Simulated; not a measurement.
Input (CCSD(T)/def2-SVPD):

Input:
```yaml
crystal:
  periodic: [false, false, false]
  atoms:
    - {symbol: I, position_ang: [0.00000000, 0.00000000, 0.00000000]}
basis:
  gaussian:
    orbitals: def2-SVPD
total_charge: 1
magnetization: {spin_polarized: true, initial_magnetization: 2}
correlation: {method: ccsd_t, electrons: outside_noble_gas}
scf: {lower_state_search: full}
```

Output:

```
Functional definition: HF
integrals: 0.01 GiB planned
190 factors; integrals over basis functions are off by at most 1.6e-4 eV
mean field: 0.06 GiB planned
mean field evaluation 1: about -8062.5213 eV, gradient 5.3e0 eV
mean field evaluation 2: about -8062.5269 eV, gradient 5.2e0 eV
mean field evaluation 4: about -8062.6715 eV, gradient 4.0e-1 eV
mean field evaluation 8: about -8062.6732 eV, gradient 3.2e-4 eV
mean field evaluation 16: about -8062.6732 eV, gradient 1.0e-2 eV
mean field evaluation 32: about -8062.1806 eV, gradient 6.8e0 eV
mean field evaluation 64: about -8062.6652 eV, gradient 2.9e-1 eV
mean field evaluation 96: about -8062.6715 eV, gradient 4.1e-1 eV
mean field -8062.67320341 eV, -296.2977751490 hartree, gradient 2.0e-6 eV, S^2 2.007171; 6 other end points of the search recorded, 0 dependent functions left out
9 core orbitals not correlated
reference -8062.67320341 eV, -296.2977751490 hartree; 4, 2 occupied and 22, 24 virtual orbitals, 190 factors
second order -1.69851125 eV of doubles, -0.00000000 eV of singles
coupled cluster: 0.05 GiB planned
cycle   1  -1.98824536 eV  change   -2.9e-1 eV  update   3.7e-2
cycle   2  -2.07211211 eV  change   -8.4e-2 eV  update   1.2e-2
cycle   3  -2.07592518 eV  change   -3.8e-3 eV  update   2.2e-3
cycle   4  -2.07625116 eV  change   -3.3e-4 eV  update   3.6e-4
cycle   5  -2.07619358 eV  change    5.8e-5 eV  update   8.9e-5
cycle   6  -2.07619618 eV  change   -2.6e-6 eV  update   2.9e-5
cycle   7  -2.07620224 eV  change   -6.1e-6 eV  update   6.6e-6
perturbative correction -0.02477010 eV, -0.0009102845 hartree
Total energy: -8064.77417575 eV, -296.3749844586 hartree
```
